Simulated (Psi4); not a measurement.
Here is a job for Psi4.
```
memory 2 GB

molecule mol {
-1 2
B     0.922987   -0.012720   -0.000724
B    -0.922987    0.012720    0.000724
H     0.013216    0.959393   -0.006688
C     1.767173   -0.014849    1.361971
H     2.405765   -0.893964    1.430934
H     1.148190   -0.000090    2.255862
H     2.429751    0.847219    1.418795
C     1.764772   -0.033825   -1.364742
H     2.403253   -0.913823   -1.422587
H     2.427238    0.827361   -1.434726
H     1.144216   -0.031501   -2.257661
H    -0.013216   -0.959393    0.006688
C    -1.764772    0.033825    1.364742
H    -2.427238   -0.827361    1.434726
H    -2.403253    0.913823    1.422587
H    -1.144216    0.031501    2.257661
C    -1.767173    0.014849   -1.361971
H    -2.429751   -0.847219   -1.418795
H    -1.148190    0.000090   -2.255862
H    -2.405765    0.893964   -1.430934
}

set {
  basis 6-31g**
  reference uks
}

energy('tpss')
print_variables()
```

Problem. What does this run give for the <S^2>, number of basis functions, nuclear repulsion energy, total energy?

Solution. 
* **<S^2>**: 0.755
* **number of basis functions**: 160
* **nuclear repulsion energy**: 222.6679 Eh
* **total energy**: -210.5627 Eh

A gas-phase anion may not be bound at this level; its values then depend on the basis.

These values belong to the state on which the SCF converged, which isn't shown to be the lowest.
